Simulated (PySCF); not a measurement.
CH8OSi2. Atoms are numbered in the order given.

```xyz
12

Si     0.9968     0.2599    -0.5899
C      2.4280     0.3596     0.5992
O     -0.3834    -0.1040     0.2635
Si    -2.0107    -0.3884     0.1760
H      1.2350    -0.8025    -1.6169
H      0.8069     1.5637    -1.2999
H      2.2536     1.1409     1.3545
H      2.5682    -0.5990     1.1214
H      3.3595     0.5999     0.0629
H     -2.5178    -0.6556     1.5516
H     -2.2906    -1.5731    -0.6919
H     -2.7215     0.7987    -0.3904
```

The structure is a stationary point at PBE0-D3(BJ)/def2-SVP. The values are those of a single conformer.

Computed with PBE/def2-TZVP (PySCF).

ESP charges are fitted to the potential on shells at 1.4 to 2.0 van der Waals radii. Atomic charges (e):

| atom | Mulliken | Löwdin | ESP fit | IAO | meta-Löwdin |
|---|---|---|---|---|---|
| Si1 | 0.33 | 0.14 | 0.66 | 0.98 | 0.84 |
| C2 | -0.46 | -0.47 | ? | -0.75 | -0.61 |
| O3 | -0.32 | 0.00 | -0.30 | -0.85 | -0.80 |
| Si4 | 0.25 | 0.12 | 0.23 | 0.82 | 0.69 |
| H5 | -0.05 | -0.04 | -0.15 | -0.15 | -0.12 |
| H6 | -0.05 | -0.04 | -0.15 | -0.15 | -0.12 |
| H7 | 0.14 | 0.13 | ? | 0.17 | 0.14 |
| H8 | 0.14 | 0.13 | ? | 0.17 | 0.14 |
| H9 | 0.13 | 0.13 | ? | 0.17 | 0.14 |
| H10 | -0.03 | -0.04 | ? | -0.13 | -0.09 |
| H11 | -0.04 | -0.04 | ? | -0.14 | -0.10 |
| H12 | -0.04 | -0.04 | ? | -0.14 | -0.10 |

What belongs in the gaps? (The exact figures need the calculation; the answer reports its results.)


- C2, ESP fit: -0.72
- H7, ESP fit: 0.19
- H8, ESP fit: 0.19
- H9, ESP fit: 0.19
- H10, ESP fit: -0.04
- H11, ESP fit: -0.05
- H12, ESP fit: -0.05

Computed Mayer and Wiberg (Löwdin basis) orders of the bonds:
```json
[
 {"bond": "Si1–C2", "Mayer": "1.04", "Wiberg": "1.27"},
 {"bond": "Si1–O3", "Mayer": "1.13", "Wiberg": "1.56"},
 {"bond": "O3–Si4", "Mayer": "1.19", "Wiberg": "1.63"},
 {"bond": "Si1–H5", "Mayer": "0.93", "Wiberg": "0.92"},
 {"bond": "Si1–H6", "Mayer": "0.93", "Wiberg": "0.92"},
 {"bond": "C2–H7", "Mayer": "0.94", "Wiberg": "0.90"},
 {"bond": "C2–H8", "Mayer": "0.94", "Wiberg": "0.90"},
 {"bond": "C2–H9", "Mayer": "0.94", "Wiberg": "0.90"},
 {"bond": "Si4–H10", "Mayer": "0.94", "Wiberg": "0.97"},
 {"bond": "Si4–H11", "Mayer": "0.93", "Wiberg": "0.97"},
 {"bond": "Si4–H12", "Mayer": "0.93", "Wiberg": "0.97"}
]
```
